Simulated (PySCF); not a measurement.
A species of formula C4H7NSi has this rotational fingerprint, computed with PBE0-D3(BJ)/def2-SVP geometry optimisation, gas phase in PySCF:

| Quantity | Value |
| --- | --- |
| Rotational constants | A = 3834, B = 2090, C = 1478 MHz |
| Dipole components | \|μa\| = 0.35 D, \|μb\| = 0.14 D, \|μc\| = 0.73 D |
| Inertial defect | -31.61 u·Å² |
| κ | -0.48 |

Task: Which structure is it? (One computed conformer of each.)
A. `[CH:1]#[C:2]/[CH:3]=[N:4]\[SiH2:5][CH3:6]` with C3–N4–Si5–C6 119°
B. `[CH:1]#[C:2][Si@@H:3]([CH3:4])[N:5]=[CH2:6]` with C2–Si3–N5–C6 118°
C. `[N:1]#[C:2][SiH:3]1[CH2:4][CH2:5][CH2:6]1` with C2–Si3–C4–C5 -133°, Si3–C4–C5–C6 21°, C4–C5–C6–Si3 -21°, C2–Si3–C6–C5 133°
D. `[CH2:1]=[N:2][SiH2:3][C:4]#[C:5][CH3:6]` with C1–N2–Si3–C4 0°

Result: B. It is C#C[Si@@H](C)N=C, an asymmetric top, point group C1. The candidates at the same level (rigid rotor, commonest isotopes):

| SMILES | A (MHz) | B (MHz) | C (MHz) | μa (D) | μb (D) | μc (D) | Δ (u·Å²) | point group | rotor |
| --- | --- | --- | --- | --- | --- | --- | --- | --- | --- |
| N#C[SiH]1CCC1 | 6974 | 1751 | 1617 | 3.77 | 0.00 | 0.64 | -48.51 | Cs | near-prolate asymmetric top |
| C#C/C=N\[SiH2]C | 6142 | 1494 | 1362 | 0.89 | 1.16 | 0.62 | -49.58 | C1 | near-prolate asymmetric top |
| C#C[Si@@H](C)N=C | 3834 | 2090 | 1478 | 0.35 | 0.14 | 0.73 | -31.61 | C1 | asymmetric top |
| C=N[SiH2]C#CC | 5835 | 1389 | 1145 | 2.61 | 1.59 | 0.00 | -9.17 | near Cs | asymmetric top |

`C=N[SiH2]C#CC` has A 52 % too high; `N#C[SiH]1CCC1` has A 82 % too high; `C#C/C=N\[SiH2]C` has A 60 % too high. No structure here is proved a minimum.

Cost: 4 timed runs behind this (PBE0-D3(BJ)/def2-SVP geometry optimisation; inputs of 13 atoms) took 36 s to 3.6 min of wall time each, on one thread of Arm Neoverse N1 or Arm Neoverse V2 (where recorded). Some hosts were shared with other jobs.
